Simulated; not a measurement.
All-electron atom: the fermium ion Fm42+ in [Kr] 4d10 4f12. Method: scalar-relativistic Kohn-Sham, BLYP, spin-polarised, spherical densities, finite nucleus; open shells are filled with parallel spins first (spin-orbit coupling, left out, can overturn this in heavy ions); Fermi nuclear charge, rms radius 5.89 fm (estimated from 0.836 A^(1/3) + 0.57 fm); computed with a radial shooting solver on a logarithmic mesh with Libxc functionals.

Normalised radial functions P(r) = r R(r), r in bohr:

r          4f down    5s up
0.0009499   0.0000   0.2259
0.001227    0.0000   0.2597
0.001585    0.0000   0.2948
0.002048    0.0000   0.3293
0.002645    0.0000   0.3597
0.003417    0.0000   0.3809
0.004378    0.0000   0.3861
0.005656    0.0001   0.3663
0.007306    0.0002   0.3103
0.009437    0.0006   0.2078
0.01219     0.0014   0.0534
0.01575     0.0034  -0.1455
0.02034     0.0082  -0.3588
0.02628     0.0194  -0.5254
0.03394     0.0443  -0.5566
0.04384     0.0966  -0.3680
0.05664     0.1998   0.0499
0.07316     0.3859   0.5460
0.0945      0.6859   0.7947
0.1221      1.1011   0.4764
0.1577      1.5629  -0.3547
0.2037      1.9146  -1.0543
0.261       1.9719  -0.8414
0.3372      1.6535   0.3525
0.4356      1.0728   1.5329
0.5626      0.5012   1.6665
0.7268      0.1526   0.9387
0.9388      0.0269   0.2819
1.213       0.0022   0.0386
1.567       0.0001   0.0020

4f down: eigenvalue -2029.7 eV, 0 radial nodes, <r> = 0.286 bohr, 90 % of the charge inside 0.431 bohr. 5s up (empty): eigenvalue -1741.5 eV, 4 radial nodes at r = 0.0131, 0.0552, 0.143, 0.316 bohr, <r> = 0.508 bohr, 90 % of the charge inside 0.707 bohr.

Run time: the calculation behind this took 0.3 s of wall time on one thread (processor not recorded).
